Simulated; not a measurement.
Q: Species: Lr III. Configuration: [Rn] 5f14 7s1. Calculated with a radial shooting solver on a logarithmic mesh with Libxc functionals: scalar-relativistic Kohn-Sham, LB94 model potential, spin-polarised, spherical densities, finite nucleus; open shells are filled with parallel spins first (spin-orbit coupling, left out, can overturn this in heavy ions); Fermi nuclear charge, rms radius 5.95 fm (estimated from 0.836 A^(1/3) + 0.57 fm). Some entries of the table are withheld. Estimate them.

| orbital | occ. | eigenvalue (hartree) | <1/r> (bohr^-1) | <r^2> (bohr^2) |
|---|---|---|---|---|
| 1s up | 1 | -5667.828 | 153.2 | 0.0001863 |
| 1s down | 1 | -5667.827 | 153.2 | 0.0001863 |
| 2s up | 1 | -1110.580 | 36.20 | 0.002738 |
| 2s down | 1 | -1110.579 | 36.20 | 0.002738 |
| 2p up | 3 | -879.9153 | 28.04 | 0.002632 |
| 2p down | 3 | -879.9150 | 28.04 | 0.002632 |
| 3s up | 1 | -291.0137 | 13.15 | 0.01763 |
| 3s down | 1 | -291.0133 | 13.15 | 0.01763 |
| 3p up | 3 | -228.6030 | 10.91 | 0.01993 |
| 3p down | 3 | -228.6026 | 10.91 | 0.01993 |
| 3d up | 5 | -183.6674 | 9.969 | 0.01679 |
| 3d down | 5 | -183.6671 | 9.969 | 0.01679 |
| 4s up | 1 | -79.50933 | 5.755 | 0.07973 |
| 4s down | 1 | -79.50882 | 5.755 | 0.07973 |
| 4p up | 3 | -59.29522 | 4.883 | 0.09645 |
| 4p down | 3 | -59.29486 | 4.883 | 0.09645 |
| 4d up | 5 | -42.19033 | 4.402 | 0.1039 |
| 4d down | 5 | -42.18998 | 4.402 | 0.1039 |
| 4f up | 7 | -25.21721 | 4.067 | 0.09672 |
| 4f down | 7 | -25.21679 | 4.067 | 0.09672 |
| 5s up | 1 | -19.24086 | 2.704 | 0.3182 |
| 5s down | 1 | -19.24004 | 2.704 | 0.3183 |
| 5p up | 3 | -12.63814 | 2.265 | 0.4172 |
| 5p down | 3 | -12.63748 | 2.265 | 0.4172 |
| 5d up | 5 | -6.70287 | 1.904 | 0.5591 |
| 5d down | 5 | -6.70220 | 1.904 | 0.5591 |
| 6s down | 1 | -3.51514 | 1.147 | 1.521 |
| 6s up | 1 | -3.51435 | 1.149 | 1.514 |
| 6p down | 3 | -1.98614 | 0.8685 | 2.499 |
| 6p up | 3 | -1.97573 | 0.8746 | 2.461 |
| 5f down | 7 | -1.32764 | 1.352 | 1.172 |
| 5f up | 7 | -1.32623 | 1.356 | 1.156 |
| 7s down | 0 | -0.92280 | (1) | 8.936 |
| 7s up | 1 | -0.87795 | (2) | 9.059 |
| 6d down | 0 | -0.83801 | (3) | 6.057 |
| 6d up | 0 | -0.80326 | (4) | 5.947 |
| 7p down | 0 | -0.63357 | 0.3437 | 14.90 |
| 7p up | 0 | -0.59812 | 0.3331 | 15.70 |
| 6f down | 0 | -0.32676 | 0.2437 | 26.97 |
| 6f up | 0 | -0.30577 | 0.2234 | 31.57 |

A: 
(1) 7s down <1/r> (bohr^-1): 0.4440
(2) 7s up <1/r> (bohr^-1): 0.4426
(3) 6d down <1/r> (bohr^-1): 0.5441
(4) 6d up <1/r> (bohr^-1): 0.5528

Time and hardware: the calculation behind this took 19 s of wall time on one thread (processor not recorded).
